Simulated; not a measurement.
Starting geometry of a relaxation: B2(CH3)4, start arrangement: two intended bridges, folded.

```xyz
18

B     -0.2811    -0.3685    -0.9600
B     -0.2811    -0.3685     0.9600
C     -0.2811    -0.3685    -2.5600
H      0.7463    -0.3685    -2.9238
H     -0.7949    -1.2584    -2.9238
H     -0.7949     0.5213    -2.9238
C     -0.2811    -0.3685     2.5600
H     -1.3086    -0.3685     2.9238
H      0.2326    -1.2584     2.9238
H      0.2326     0.5213     2.9238
C      1.1556    -0.3685     0.0000
H      1.5195    -0.3685     1.0275
H      1.5195    -1.2584    -0.5137
H      1.5195     0.5213    -0.5137
C     -0.6547     1.0252     0.0000
H     -0.7493     1.3781    -1.0275
H     -1.6124     1.1467     0.5137
H      0.1138     1.6094     0.5137
```
Charge 0, spin multiplicity 1.

Question: Where does a relaxation with PBE-D3(BJ)/def2-TZVP, restricted take it?

Answer: After 26 energy evaluations the energy has fallen by 4.28 eV and the atoms rearrange to a network that is three-dimensional, 17 bonds (2 B with 3 neighbours, 4 C with 4 neighbours), SMILES CB(C)B(C)C. Against the start: No longer counted as bonds: B1–C15 (1.73 → 2.83 Å), B2–C11 (1.73 → 2.83 Å). The end point (D2): minimum.

Final geometry:
```xyz
18

B      0.4108    -0.3466    -0.6394
B     -0.4110     0.3465     0.6388
C     -0.3661    -1.0129    -1.8414
H      0.2052    -1.0406    -2.7833
H     -0.5051    -2.0709    -1.5398
H     -1.3750    -0.6217    -2.0374
C     -0.9574    -0.5350     1.8291
H     -1.9797    -0.8317     1.5185
H     -0.4170    -1.4736     2.0195
H     -1.0784     0.0163     2.7755
C      1.9889    -0.3557    -0.6832
H      2.4969    -0.3233     0.2916
H      2.4151    -1.1699    -1.2913
H      2.2656     0.5855    -1.2002
C     -0.6653     1.9035     0.6954
H     -0.7054     2.4194    -0.2749
H     -1.5399     2.1927     1.3002
H      0.2179     2.3181     1.2223
```

Bonds are judged by distance (1.2 times the sum of covalent radii, 1.32 for bridging hydrogen, 1.5 where pieces are held stiffly; atoms across a flat four-ring of two O, N, S or halogen bridges, and doubly bridged s-block atoms, are not joined).
